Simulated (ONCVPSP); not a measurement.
**osmium (Os): ONCV pseudisation with PBE, scalar-relativistic reference atom.**

ONCVPSP 4.0.1 input, shortened (lines: element, Z, core and valence counts, functional; n l f; lmax; l rc ep ncon nbas qcut; lloc lpopt rc5 dvloc0; l nproj debl; icmod fcfact rcfact), PBE, scalar-relativistic:

```
  Os 76.00   10    4        4      upf
    1    0    2.00
    2    0    2.00
    2    1    6.00
    3    0    2.00
    3    1    6.00
    3    2   10.00
    4    0    2.00
    4    1    6.00
    4    2   10.00
    4    3   14.00
    5    0    2.00
    5    1    6.00
    5    2    6.00
    6    0    2.00
    2
    0    1.55    0.00    4    7   10.30
    1    1.25    0.00    4    8    6.30
    2    1.45    0.00    4    7    6.10
    4    5    1.15    4.00
    0    2    3.60
    1    3    2.80
    2    2    1.20
    0    0.00    0.00
```

Problem. Does this generation succeed?

Solution. No. ONCVPSP 4.0.1 stopped with "ERROR pspot: first pseudo wave function has node, program will stop": the optimised pseudo-wave of the first projector has a node, so the radial equation cannot be inverted for a potential. It happened in the s channel.

Time and hardware: the ONCVPSP run behind this lasted 0.18 s of wall time on one thread (processor not recorded).
